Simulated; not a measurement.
Cartesian coordinates (Å):
SMILES: O(CO)[SiH3]
```xyz
10

O     -1.4155     0.7485    -0.7716
C     -1.2004    -0.2482     0.1933
O      0.0500    -0.1273     0.8267
Si     1.4893    -0.1327     0.0033
H     -1.4709     1.6027    -0.3263
H     -1.9527    -0.2143     0.9856
H     -1.2690    -1.1952    -0.3480
H      1.7827     1.1813    -0.6123
H      1.4623    -1.1699    -1.0572
H      2.5242    -0.4449     1.0099
```
Charge 0, multiplicity 1.

The numbers are results of frozen-core CCSD(T)/cc-pVTZ // B3LYP-D3(BJ)/def2-TZVP, not measurements.

```json
{
  "HF energy": "-480.13504 Ha",
  "MP2 correlation energy": "-0.77842 Ha"
}
```

Task: Estimate the CCSD correlation energy, the (T) correction, the total energy and the T1 diagnostic.

Result: 
CCSD correlation energy: -0.81182 Ha
(T) correction: -0.02872 Ha
CCSD(T) total energy: -480.97558 Ha
T1 diagnostic: 0.011
